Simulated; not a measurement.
Values are calculated unless marked as measured or tabulated.
Ac36+, 53 electrons, occupied as [Kr] 4d10 4f7.

Level of theory: Dirac Kohn-Sham, PBE, spin-unpolarised, spherical densities, point nucleus; open shells are shared between the two j in proportion to 2j + 1 (a radial shooting solver on a logarithmic mesh with Libxc functionals).

Energy parts (hartree):
part                       energy
total                 -25081.0188
kinetic                30377.8562
electron-nucleus      -61752.1022
Hartree                 6690.5414
exchange-correlation    -397.3142

Orbitals (lengths in bohr, moments of r in powers of bohr):
| orbital | occ. | eigenvalue (hartree) | <r^2> | <r> |
|---|---|---|---|---|
| 1s1/2 | 2 | -3977.108 | 0.0002867 | 0.01431 |
| 2s1/2 | 2 | -772.9721 | 0.004248 | 0.05940 |
| 2p1/2 | 2 | -746.2182 | 0.002949 | 0.04831 |
| 2p3/2 | 4 | -626.6740 | 0.004118 | 0.05813 |
| 3s1/2 | 2 | -228.4710 | 0.02731 | 0.1541 |
| 3p1/2 | 2 | -216.4279 | 0.02461 | 0.1450 |
| 3p3/2 | 4 | -188.9241 | 0.03066 | 0.1625 |
| 3d3/2 | 4 | -169.7929 | 0.02308 | 0.1403 |
| 3d5/2 | 6 | -164.1126 | 0.02469 | 0.1455 |
| 4s1/2 | 2 | -89.34245 | 0.1201 | 0.3263 |
| 4p1/2 | 2 | -83.96429 | 0.1190 | 0.3236 |
| 4p3/2 | 4 | -76.19761 | 0.1420 | 0.3540 |
| 4d3/2 | 4 | -67.64433 | 0.1374 | 0.3461 |
| 4d5/2 | 6 | -66.12174 | 0.1441 | 0.3548 |
| 4f5/2 | 3 | -55.26677 | 0.1257 | 0.3312 |
| 4f7/2 | 4 | -54.83859 | 0.1284 | 0.3350 |
| 5s1/2 | 0 | -46.29911 | 0.4015 | 0.6000 |
| 5p1/2 | 0 | -43.88614 | 0.4139 | 0.6080 |
| 5p3/2 | 0 | -41.07541 | 0.4720 | 0.6496 |

The highest occupied level is 4f7/2 at -1492.2 eV. Summed over all electrons, <r^2> = 3.849 bohr^2, which gives a Langevin (diamagnetic) susceptibility term of -3.05 x 10^-6 cm^3/mol.

The calculation behind this needed 0.11 s of wall time on one thread (processor not recorded).
